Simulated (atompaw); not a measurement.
## How hard is this Lu PAW (atompaw) potential?

| Item | Value |
| --- | --- |
| Element | Lu (Z = 71) |
| Generator | atompaw 4.2.0.5 |
| Type | PAW |
| Functional | LDA (PW92) |
| Relativity | scalar-relativistic |
| Frozen core | [Kr] 4d10 |
| Valence charge | 25 |
| Reference configuration | 4f14 5s2 5p6 5d1 6s0 6p0 (charge +2) |
| Partial waves | 5s (bound): rc 1.90 bohr; 6s (bound, empty): rc 2.95 bohr; 5p (bound): rc 1.50 bohr; 6p (bound, empty): rc 2.95 bohr; 5d (bound): rc 2.95 bohr; 5d channel at 0.05 Ry: rc 2.95 bohr; 4f (bound): rc 0.85 bohr; 4f channel at -0.95 Ry: rc 0.85 bohr |
| Local potential | bessel scheme, radius 2.55 bohr |
| Core correction | smooth core density matched at 1.70 bohr |
| Augmentation charge | sinc compensation charge, radius 2.35 bohr; PAW radius 2.95 bohr; waves and projectors: custom rrkj vanderbiltortho |

The pseudo-atom Hamiltonian at the reference potential is diagonalised in spherical Bessel functions j_l(qr) that vanish at 20 bohr, with q² up to the cutoff. All-electron valence levels (Ry): 5s -5.5904, 6s -1.2253, 5p -3.4245, 6p -0.8381, 5d -1.1273, 4f -1.8114.

How do the lowest levels (Ry) of each channel move with the cutoff, and are there ghosts?

```
cutoff (Ry)     s #1     s #2     s #3     p #1     p #2     p #3     d #1     f #1  Σ f·Δε (mRy)
          8  -5.4443  -1.2252  -0.4912  -2.1051  -0.8379  -0.3693  -1.1203  -0.3095       29237.1
         25  -5.5900  -1.2253  -0.4914  -3.4163  -0.8381  -0.3693  -1.1272  -0.3129       21025.1
         50  -5.5903  -1.2253  -0.4914  -3.4244  -0.8381  -0.3693  -1.1273  -0.3147       20950.1
        100  -5.5903  -1.2253  -0.4914  -3.4245  -0.8381  -0.3693  -1.1273  -0.8448       13527.6
        180  -5.5903  -1.2253  -0.4914  -3.4246  -0.8381  -0.3693  -1.1273  -1.8035         105.4
        400  -5.5903  -1.2253  -0.4914  -3.4246  -0.8381  -0.3693  -1.1273  -1.8111           0.0
```

Result: no extra level below or beside the all-electron valence levels (s, p, d, f tested); 10 mRy is reached at 300 Ry and 1 mRy at over 300 Ry.

Run time: the atompaw run behind this took 31 s (wall time) on one thread (processor not recorded).
